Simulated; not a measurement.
The cluster VC6⁺. Charge 1, multiplicity 1. Geometry PBE-D4/def2-SVP; atoms count from 1.

```xyz
7

V    -0.421    2.074    0.438
C    -0.261   -0.798    1.277
C     0.447   -1.254   -0.921
C     0.439   -0.078   -1.462
C    -0.460    0.516    1.322
C     0.129   -1.581    0.323
C     0.127    1.120   -0.977
```

The restricted singlet is unstable towards broken spin symmetry at other levels; at PBE0-D4/def2-TZVP this wasn't settled. The structure comes from a short search, and lower isomers may exist.

Q: Estimate the Mulliken populations from the PBE0/def2-TZVP orbitals of the program.

A: 
```
atom  charge (e)  d electrons
  V1        0.90         3.61
  C2        0.00            –
  C3        0.10            –
  C4        0.00            –
  C5       -0.05            –
  C6        0.10            –
  C7       -0.05            –
```
Mulliken values depend strongly on the basis.

Q: And the Mayer bond orders between heavy atoms (over 0.3)?

A: V1–C5 1.68 (1.79 Å); V1–C7 1.68 (1.79 Å); C2–C5 1.69 (1.33 Å); C2–C6 1.90 (1.29 Å); C3–C4 1.90 (1.29 Å); C3–C6 1.68 (1.32 Å); C4–C7 1.69 (1.33 Å).
